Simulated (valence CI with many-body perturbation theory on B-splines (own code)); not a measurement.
Values are calculated unless marked as measured or tabulated.
## Energy levels of Hs XXVII

Level of theory: valence CI with perturbative core correlation (CI+MBPT): four valence electrons over a frozen Dirac-Fock core [Xe] 4f14 5d10, radial functions for each j: 8 s, 8 p, 9 d, 9 f, 6 g, 3 h, 2 i, with the one-electron correlation potential Σ1, the two-electron term Σ2, the three-electron term Σ3, Breit, model QED; selected CI, second order for the rest, scaled by the run's own slope (own B-spline code, finite nucleus).

No measured spectrum was set against this ion. As an estimate, large intervals hold to a few tenths of a per cent, small ones and those within an open d or f shell to about a per cent. Core correlation moves these levels by up to 13000 cm⁻¹, and in measured spectra 5 to 20 % of such shifts remained as error; rates that hang on mixing are uncertain with them. The start configuration was taken from a lighter ion of the sequence.

Levels 46 to 64 of 64, with energies above the lowest level, (5f5/2^3 6s) J=4. "Leading %" is the weight of the configuration and term that name the level; weights of strongly mixed levels are sums over their largest components and can fall short. In the jj column 3d3/2^4 stands for four electrons in 3d with j = 3/2.

| No. | Configuration | Term | J | E (cm⁻¹) | Leading % | Leading jj | Second component | g |
| --- | --- | --- | --- | --- | --- | --- | --- | --- |
| 46 | 5f⁴ | ⁵G | 3 | 96603 | 37 | 5f5/2^3 5f7/2 (95 %) | 27 % 5f⁴ ³F | 1.077 |
| 47 | 5f⁴ | ³M | 8 | 96794 | 30 | 5f5/2^3 5f7/2 (95 %) | 24 % 5f⁴ ¹L | 1.012 |
| 48 | 5f³6s | ³G° | 3 | 97405 | 49 | 5f5/2^2 5f7/2 6s (97 %) | 24 % 5f³6s ⁵D° | 1.035 |
| 49 | 5f²6s² | ³P | 1 | 98821 | 91 | 5f5/2 5f7/2 6s^2 (91 %) | 5 % 5f⁴ ³P | 1.498 |
| 50 | 5f³6s | ³D° | 1 | 102020 | 61 | 5f5/2^2 5f7/2 6s (90 %) | 24 % 5f³6s ³P° | 0.796 |
| 51 | 5f⁴ | ³P | 2 | 102130 | 30 | 5f5/2^3 5f7/2 (81 %) | 27 % 5f⁴ ⁵S | 1.390 |
| 52 | 5f³6s | ³I° | 5 | 102230 | 35 | 5f5/2^2 5f7/2 6s (81 %) | 26 % 5f³6s ¹H° | 1.047 |
| 53 | 5f³6s | ¹D° | 2 | 102740 | 32 | 5f5/2^2 5f7/2 6s (79 %) | 29 % 5f³6s ³D° | 1.006 |
| 54 | 5f³6s | ⁵I° | 7 | 107450 | 40 | 5f5/2 5f7/2^2 6s (75 %) | 27 % 5f³6s ³K° | 1.088 |
| 55 | 5f³6s | ³H° | 4 | 107750 | 44 | 5f5/2^2 5f7/2 6s (87 %) | 27 % 5f³6s ³G° | 0.963 |
| 56 | 5f⁴ | ³G | 5 | 108490 | 27 | 5f5/2^3 5f7/2 (88 %) | 20 % 5f⁴ ³I | 1.083 |
| 57 | 5f³6s | ³I° | 6 | 113430 | 41 | 5f5/2 5f7/2^2 6s (89 %) | 24 % 5f³6s ³K° | 1.013 |
| 58 | 5f⁴ | ⁵F | 4 | 117370 | 24 | 5f5/2^3 5f7/2 (78 %) | 23 % 5f⁴ ³F | 1.155 |
| 59 | 5f³6s | ³H° | 5 | 117720 | 42 | 5f5/2 5f7/2^2 6s (92 %) | 24 % 5f³6s ⁵F° | 1.152 |
| 60 | 5f³6s | ⁵F° | 4 | 119480 | 35 | 5f5/2 5f7/2^2 6s (86 %) | 21 % 5f³6s ¹G° | 1.169 |
| 61 | 5f³6s | ⁵I° | 8 | 120120 | 48 | 5f5/2 5f7/2^2 6s (65 %) | 38 % 5f³6s ³L° | 1.124 |
| 62 | 5f⁴ | ⁵I | 6 | 121950 | 33 | 5f5/2^2 5f7/2^2 (61 %) | 25 % 5f⁴ ³K | 1.021 |
| 63 | 5f²6s² | ³F | 4 | 123700 | 54 | 5f7/2^2 6s^2 (93 %) | 37 % 5f²6s² ¹G | 1.135 |
| 64 | 5f³6s | ³H° | 6 | 124760 | 50 | 5f5/2 5f7/2^2 6s (92 %) | 29 % 5f³6s ³I° | 1.126 |

Where two levels of one J and parity lie close, their mixing, g and order are uncertain.

The run behind this took 6.8 min on one thread of Intel Xeon at 2.3 GHz. The host was shared with other jobs.
